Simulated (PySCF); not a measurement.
Compound: CF3C≡CCF3, C4F6.
Numbering: `[F:1][C:2]([F:3])([F:4])[C:5]#[C:6][C:7]([F:8])([F:9])[F:10]`

The same species was optimised twice, with GFN2-xTB and with PBE0-D3(BJ)/def2-SVP (PySCF), and the same property calculations (PySCF, gas phase) were run on both structures.

```tsv
coordinate	GFN2-xTB	PBE0-D3(BJ)/def2-SVP	change
C2–C5 (Å)	1.467	1.474	+0.007
C6–C7 (Å)	1.467	1.474	+0.007
C5≡C6 (Å)	1.198	1.205	+0.007
C7–F8 (Å)	1.335	1.329	-0.006
C7–F9 (Å)	1.335	1.329	-0.006
C7–F10 (Å)	1.335	1.329	-0.006
F1–C2 (Å)	1.335	1.329	-0.006
C2–F3 (Å)	1.335	1.329	-0.006
C2–F4 (Å)	1.335	1.329	-0.006
F4–C2–C5 (°)	111.4	110.6	-0.8
F1–C2–F4 (°)	107.5	108.3	+0.8
F8–C7–F10 (°)	107.6	108.3	+0.7
F8–C7–F9 (°)	107.6	108.3	+0.7
F9–C7–F10 (°)	107.6	108.3	+0.7
C6–C7–F8 (°)	111.3	110.5	-0.8
F1–C2–F3 (°)	107.6	108.3	+0.7
F3–C2–F4 (°)	107.6	108.3	+0.7
```

Rotational constants: A = 2866, B = 537.1, C = 537.1 MHz (GFN2-xTB) against A = 2866, B = 538.5, C = 538.5 MHz (PBE0-D3(BJ)/def2-SVP). Atoms that the bonding makes alike are paired by their places after alignment.

On the GFN2-xTB structure: HOMO (eV) -10.15 [PBE0/pcSseg-1]; LUMO (eV) -1.33 [PBE0/pcSseg-1]; GIAO shielding of F1 (×6) (mean) (ppm) 236.8 [PBE0/pcSseg-1]; GIAO shielding of C2/C7 (mean) (ppm) 64.4 [PBE0/pcSseg-1]; GIAO shielding of C5/C6 (mean) (ppm) 106.8 [PBE0/pcSseg-1].

Q: What do these properties become on the PBE0-D3(BJ)/def2-SVP structure?

A: 
| property | level | on GFN2-xTB | on PBE0-D3(BJ)/def2-SVP | change |
| --- | --- | --- | --- | --- |
| HOMO (eV) | PBE0/pcSseg-1 | -10.15 | -9.99 | +0.16 |
| LUMO (eV) | PBE0/pcSseg-1 | -1.33 | -1.19 | +0.14 |
| energy, GFN2-xTB geometry as zero (kcal/mol) | PBE0/pcSseg-1 | 0.0 | 0.0 | 0.0 |
| GIAO shielding of F1 (×6) (mean) (ppm) | PBE0/pcSseg-1 | 236.8 | 241.3 | +4.5 |
| GIAO shielding of C2/C7 (mean) (ppm) | PBE0/pcSseg-1 | 64.4 | 65.7 | +1.3 |
| GIAO shielding of C5/C6 (mean) (ppm) | PBE0/pcSseg-1 | 106.8 | 106.3 | -0.5 |

The heavy atoms differ by 0.026 Å rms after alignment. Among bonds between heavy atoms 9 bonds (F1–C2, C2–F3, C2–F4, C2–C5, C5≡C6, C6–C7 and others) change most and about equally (-0.006 to +0.007 Å). Changes are differences of the printed values. Neither structure is proved a minimum here.

Wall times with 10 atoms in the input: PBE0/pcSseg-1 NMR shielding (2 runs), 19 to 20 s each; PBE0-D3(BJ)/def2-SVP geometry optimisation, 92 s. They ran on one thread (processor not recorded). The times give a sense of scale, and aren't a controlled comparison.
